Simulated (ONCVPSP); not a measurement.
# scandium: ONCV pseudisation with PBE, scalar-relativistic reference atom.

```json
{"Element": "scandium (Sc)", "Generator": "ONCVPSP 4.0.1", "Type": "optimised norm-conserving Vanderbilt (ONCV)", "Functional": "PBE", "Relativity": "scalar-relativistic", "Frozen core": "[Ne]", "Valence charge": "11", "Reference configuration": "3s2 3p6 3d1 4s2", "Partial waves": "3s+4s: rc 1.65 bohr, ncon 3, nbas 7, qcut 9 1/bohr, 2 projectors; 3p: rc 1.05 bohr, ncon 4, nbas 7, qcut 8.4 1/bohr, 1 projector; 3d: rc 2.25 bohr, ncon 3, nbas 8, qcut 7.7 1/bohr, 1 projector", "Local potential": "polynomial inside 1.00 bohr (lpopt 5, dvloc0 2 Ha)", "Core correction": "Teter function fitted to the true core (icmod 2), fcfact 0.45"}
```

All-electron outer shells of the reference configuration (PBE, scalar-relativistic, ld1.x):

```tsv
shell	level (eV)	outermost node (bohr)	outermost maximum (bohr)
2p	-388.26	–	0.23
3s	-55.04	0.42	0.92
3p	-33.63	0.39	0.97
4s	-4.18	1.33	3.14
3d	-3.23	–	1.10
```

Calculated quality:

```
Cutoffs needed             : 30 Ha and 70 Ha (the cutoffs (Ha) at which the residual kinetic energy of the hardest occupied pseudo-wave falls to 1 and 0.1 mHa per electron)
Ghost test                 : no bound ghost flagged; no localised positive-energy state flagged
Configuration tests        : 1 of 4 tests not solved or not reliable
rms error of d²Exc/dni dnj : 1.14 mHa without and 0.79 mHa with the model core
```

Generation and tests took about 2.5 s on one core of a shared server CPU.
